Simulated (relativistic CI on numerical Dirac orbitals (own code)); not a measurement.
Computed by Dirac-Coulomb-Breit CI, orbitals from a KLI potential per configuration, a model potential for QED, unscaled Slater integrals (own radial code, finite nucleus).

The strongest absorption lines from the ground level of an ion, among the configurations computed and to levels below about 555 eV (vacuum wavelength in Å, gf): 22.941 (6.2), 23.122 (0.25), 23.314 (3), 23.331 (0.15), 23.522 (0.091), 23.539 (1.7), 23.847 (0.048), 23.879 (0.055).

**Question.** Which ion is it?
A. Ts LXXI
B. Db LVII
C. Rg LXIII
D. Ts LXIX

**Answer.** D. Ts LXIX has 49 electrons and the ground level 4s²4p⁶4d¹⁰4f³ ⁴I°9/2; the strongest line goes to 4s²4p⁶4d⁹4f⁴ ⁴K11/2. The pattern of lines fixes the number of electrons, and along that sequence the line energies rise steadily with the charge (about as its square where n changes within one kind of shell, about linearly where n is kept but much faster in heavy ions where fine structure, which grows about as Z⁴, sets the gap, and irregularly where shells cross), which fixes Z. Configurations outside the model, such as inner-shell arrays, can give stronger lines. At this charge energies of transitions that change n are usually good to better than 1 %, and those within a shell (Δn = 0) to a few per cent.

LS names give the leading component of a level, which can be under half, so a name can repeat, a term be missing and a line seem to break the LS rules.

The calculation behind this needed 3.9 s on one thread (processor not recorded).
